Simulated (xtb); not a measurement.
xtb input (GFN2-xTB):

```bash
xtb mol.xyz --gfn 2 --ohess tight --chrg 0 --uhf 0
```
mol.xyz:
```
8

O     -1.01953281     1.34272862     0.33647040
B     -0.49652188     0.10122056     0.12411821
O     -1.33242476    -0.97367587     0.15056323
P      1.38423086    -0.26089082    -0.39641942
H     -0.38811245     2.04199736     0.25028317
H     -2.28639796    -0.70945094     0.39372754
H      1.93578940     0.66625531     0.48524964
H      1.53621600    -1.33462699     0.45278183
```

End of the output:

```
optimized geometry written to: xtbopt.xyz

           -------------------------------------------------
          | TOTAL ENERGY              -13.995339026193 Eh   |
          | TOTAL ENTHALPY            -13.939223728608 Eh   |
          | TOTAL FREE ENERGY         -13.974457860644 Eh   |
          | GRADIENT NORM               0.000158588949 Eh/α |
          | HOMO-LUMO GAP               5.103962062523 eV   |
           -------------------------------------------------

------------------------------------------------------------------------
------------------------------------------------------------------------
 total:
 SCF:
 ANC optimizer:
 analytical hessian:
```
